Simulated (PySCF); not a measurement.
Cl$_{5}$Sb, singlet, at a GFN2-xTB geometry (core potentials on Sb).

Input for PySCF:
```python
from pyscf import gto, scf, dft

mol = gto.Mole()
mol.atom = '''
    Sb   -0.000000    0.000000   -0.000000
    Cl    1.969498   -0.363960   -1.232708
    Cl    1.008436   -1.019389    1.912155
    Cl   -1.008436    1.019389   -1.912155
    Cl   -1.692244   -1.633030    0.021874
    Cl   -0.277254    1.996990    1.210834
'''
mol.basis = 'def2-svp'
mol.ecp = {'Sb': 'def2-svp'}
mol.charge = 0
mol.spin = 0
mol.verbose = 4
mol.build()

mf = dft.RKS(mol)
mf.xc = 'pw91,pw91'
mf = mf.density_fit(auxbasis='def2-universal-jkfit')
mf.kernel()
```

Q: Estimate the dipole moment that DF-PW91/def2-SVP run with PySCF returns for this input.

A: 0.00 D

Q: What total energy does DF-PW91/def2-SVP give?

A: -2540.6579 Eh

Q: Estimate the number of basis functions that DF-PW91/def2-SVP returns for this input.

A: 116

Q: Predict the Mulliken (on the basis functions themselves) charges in atom order from DF-PW91/def2-SVP.

A: Sb1 0.88, Cl2 -0.15, Cl3 -0.21, Cl4 -0.21, Cl5 -0.15, Cl6 -0.15

Q: Predict the HOMO-LUMO gap from DF-PW91/def2-SVP.

A: 2.03 eV
